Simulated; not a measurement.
Reactions of CH$_{7}$BO$_{2}$Si (`CB(O)[SiH2]O`).

Computed with an electronic-structure code on PBE0-D4/def2-TZVP structures; ΔE is electronic, products minus reactants. CCSD(T)/CBS adds triple-zeta CCSD(T) − MP2 to the extrapolated MP2 energy (def2 sets, frozen cores). This one scheme is used for every species, atoms too. For atomizations the MP2-based limit and the directly extrapolated one differ by several kJ/mol either way, and by 10 to 25 for some Ge, Se and Sn compounds, so smaller differences from it don't rank the levels. No spin–orbit coupling; open shells (•) take unrestricted orbitals. Spin–orbit coupling would lower the free atoms: a little for B, C, O, Si. Elements past krypton have def2 core potentials. Bonds to I, Se are less sure, by a few kJ/mol each and by 10 to 20 or more in all where they break to atoms, as the def2 sets lack core-valence functions. Scalar relativity is left out up to krypton. Each species was taken in one conformer, which may not be the lowest.

Question: Order these by ΔE at CCSD(T)/CBS, lowest first. (An estimate is asked.)
A. `CB(O)[SiH2]O` → B• + C• + 7 H• + 2 O• + Si•
B. `CB(O)[SiH2]O` + H₂ → `CB(O)[SiH3]` + H₂O
C. `CB(O)[SiH2]O` + HCl → `CB(Cl)[SiH2]O` + H₂O
D. `CB(O)[SiH2]O` → `BOC(O)[SiH3]`
E. `CB(O)[SiH2]O` + H₂O → `CB(O)O` + `O[SiH3]`
F. `CB(O)[SiH2]O` → `COBO[SiH3]`
G. `CB(O)[SiH2]O` + `[CH3][AlH][I]` → `CB(O)[SiH2]I` + `[CH3][AlH][OH]`
H. `CB(O)[SiH2]O` + `CNC=[Se]` → `CB(O)C=[Se]` + `CN[SiH2]O`

Answer: E (-1.41 eV), H (-0.70 eV), F (-0.55 eV), G (+0.19 eV), C (+0.48 eV), B (+0.71 eV), D (+2.64 eV), A (+47.16 eV).

Largest T1 diagnostic: 0.016, for `CNC=[Se]`.

Wall-clock times of runs on species here (2 to 12 atoms): PBE0-D4/def2-TZVP relaxation (16 runs), 0.15 to 83 s each; PBE0-D4/def2-TZVP vibrational analysis (12 runs), 0.15 s to 3.3 min each. They ran on 2 to 4 threads of various AMD EPYC, Arm Neoverse and Intel Xeon processors (where recorded). Some hosts were shared, and the program was a development build.
